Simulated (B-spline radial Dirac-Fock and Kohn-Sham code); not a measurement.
**X-ray scattering factor of Cf⁷³⁺**

System: californium as Cf⁷³⁺ in the configuration [Ar] 3d7.

The run's input, task.json:

```json
{"items": [{
  "Z": 98,
  "q": 73,
  "cfg": [[1, 0, 2], [2, 0, 2], [2, 1, 6], [3, 0, 2], [3, 1, 6], [3, 2, 7]],
  "A": 251,
  "rrms": 5.8435,
  "do": ["scatter"],
  "s": [0.0, 0.06, 0.07, 0.09, 0.11, 0.13, 0.17, 0.21, 0.26, 0.32, 0.4, 0.49, 0.61, 0.76, 0.95, 1.18, 1.47, 1.82, 2.26, 2.81, 3.49, 4.34, 5.4],
  "pz": [0, 0.1, 0.15, 0.21, 0.31, 0.46, 0.67, 0.98, 1.4, 2.1, 3.1, 4.5, 6.6, 9.6, 14.0, 20.0, 30.0, 44.0, 64.0, 94.0, 140.0],
  "hv_scatter": [1000, 2000, 8047.8, 10000, 17479.3, 50000, 100000, 200000]
}]}
```

Launch: `python xray_run.py task.json out`

Model: configuration-average Dirac-Fock orbitals. Program: an atomic code on a B-spline grid. f₀ is the Fourier transform of the spherical electron density, S the Waller-Hartree incoherent function, and s = sin θ/λ.

| s (Å⁻¹) | f₀ | S |
| --- | --- | --- |
| 0 | 25.000 | 0.000 |
| 0.06 | 24.992 | 0.007 |
| 0.07 | 24.989 | 0.010 |
| 0.09 | 24.982 | 0.016 |
| 0.11 | 24.973 | 0.024 |
| 0.13 | 24.962 | 0.034 |
| 0.17 | 24.935 | 0.058 |
| 0.21 | 24.901 | 0.089 |
| 0.26 | 24.848 | 0.136 |
| 0.32 | 24.771 | 0.205 |
| 0.4 | 24.643 | 0.319 |
| 0.49 | 24.467 | 0.476 |
| 0.61 | 24.181 | 0.730 |
| 0.76 | 23.745 | 1.114 |
| 0.95 | 23.078 | 1.695 |
| 1.18 | 22.122 | 2.516 |
| 1.47 | 20.734 | 3.683 |
| 1.82 | 18.883 | 5.197 |
| 2.26 | 16.465 | 7.119 |
| 2.81 | 13.595 | 9.361 |
| 3.49 | 10.639 | 11.733 |
| 4.34 | 8.073 | 14.080 |
| 5.4 | 6.281 | 16.272 |

f₀ starts at the number of electrons, 25, and has fallen to half at s ≈ 3.06 Å⁻¹. The sum of ⟨r²⟩ over the electrons is 0.3055 bohr².

Values without a named source are computed, but for edge energies of neutral atoms, which are taken from tables.
